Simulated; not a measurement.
Coupled-cluster diagnostics for Ge(NMe2)H3 (C2H9GeN).

Geometry of the singlet (PBE-D4/def2-SVP):

```xyz
13

C     0.853    0.184    1.207
C     0.443    0.948   -1.059
Ge   -1.233   -1.164   -0.170
N     0.309   -0.130   -0.100
H     1.933    0.446    1.121
H     0.780   -0.692    1.883
H     0.352    1.048    1.717
H     0.068    0.636   -2.056
H    -0.099    1.888   -0.773
H     1.517    1.223   -1.183
H    -0.984   -2.389    0.748
H    -1.418   -1.580   -1.651
H    -2.522   -0.417    0.315
```

Correlated methods freeze 12 core orbitals; core or outer-core shells of Ge are correlated, in sets that lack core-valence functions. Another isomer (singlet) lies 0.59 eV lower at PBE0-D4/def2-TZVP; other spin states weren't run for this one.

(1) Estimate the CCSD(T) correlation energy, the shares of MP2 and (T), T1 and the reference's ⟨S²⟩ for: charge 0, singlet, own geometry in def2-SVP; and the rough time on 2 threads of Intel Xeon Platinum 8259CL on a shared host.

Answers

(1) 
```tsv
state	basis	correlation (eV)	MP2 share (%)	(T) share (%)	T1	⟨S²⟩ (pure)	wall time
charge 0, singlet, own geometry	def2-SVP	-20.991	90.9	2.8	0.010	0.00 (0.00)	15 s
```
Customary marks for T1 are 0.02 (closed shells), 0.045 (open shells) and about 0.05 (3d metals). T1 stays under 0.02 throughout.
